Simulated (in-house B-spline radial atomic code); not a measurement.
The outermost shell (largest non-relativistic mean radius) with and without relativity; Dirac values are averaged over j. Computed with a radial B-spline atomic code at the basis-set limit: non-relativistic Hartree-Fock and Dirac-Hartree-Fock, averages of the configuration (point nuclei without relativity, finite nuclei with it).

```
ion           configuration  outermost shell  radius non-relativistic (bohr)  radius Dirac (bohr)  radius change (%)  level non-relativistic (eV)  level Dirac (eV)  spin-orbit splitting (eV)
 Ni            [Ar] 3d8 4s2               4s                          3.0551               3.0121            -1.4085                       -7.531           -7.6608                          -
 Ga       [Ar] 3d10 4s2 4p1               4p                          3.4243               3.4226           -0.04723                       -5.674           -5.6364                   0.098205
 Br       [Ar] 3d10 4s2 4p5               4p                          2.1116               2.1042           -0.35136                      -12.438           -12.413                    0.56128
 Nb            [Kr] 4d4 5s1                ?                               ?                    ?                  ?                            ?                 ?                          ?
 Sn       [Kr] 4d10 5s2 5p2               5p                          3.2859               3.2627           -0.70549                       -6.764           -6.7147                       0.44
 Tb            [Xe] 4f9 6s2               6s                          4.7417               4.4791             -5.539                       -4.753           -5.0473                          -
 Ho           [Xe] 4f11 6s2                ?                               ?                    ?                  ?                            ?                 ?                          ?
  W       [Xe] 4f14 5d4 6s2                ?                               ?                    ?                  ?                            ?                 ?                          ?
 Os       [Xe] 4f14 5d6 6s2               6s                          3.6037               3.1731             -11.95                       -6.556            -7.867                          -
 Po  [Xe] 4f14 5d10 6s2 6p4               6p                           2.895               2.8132            -2.8241                       -9.053           -9.1358                     2.7598
 Fr                [Rn] 7s1               7s                          6.6297               5.9221            -10.674                       -3.209           -3.6112                          -
 Pa        [Rn] 5f2 6d1 7s2               7s                          5.1054               4.4156            -13.512                       -4.489             -5.41                          -
 Es           [Rn] 5f11 7s2               7s                          4.9689               4.1843            -15.791                       -4.542           -5.4788                          -
 Ds       [Rn] 5f14 6d9 7s1               7s                           4.117               2.7152             -34.05                       -5.393           -10.841                          -
```

Task: Fill in the row of Nb.

Result: outermost shell: 5s; radius non-relativistic (bohr): 4.2068; radius Dirac (bohr): 4.0509; radius change (%): -3.7068; level non-relativistic (eV): -5.306; level Dirac (eV): -5.5929.

Task: Fill in the row of Ho.

Result: outermost shell: 6s; radius non-relativistic (bohr): 4.6567; radius Dirac (bohr): 4.3763; radius change (%): -6.0201; level non-relativistic (eV): -4.840; level Dirac (eV): -5.1672.

Task: Fill in the row of W.

Result: outermost shell: 6s; radius non-relativistic (bohr): 3.7981; radius Dirac (bohr): 3.3946; radius change (%): -10.624; level non-relativistic (eV): -6.196; level Dirac (eV): -7.2568.

Time and hardware: 28 timed runs behind this took 0.06 to 2.9 s of wall time each (median 0.77 s), on one thread (processor not recorded).
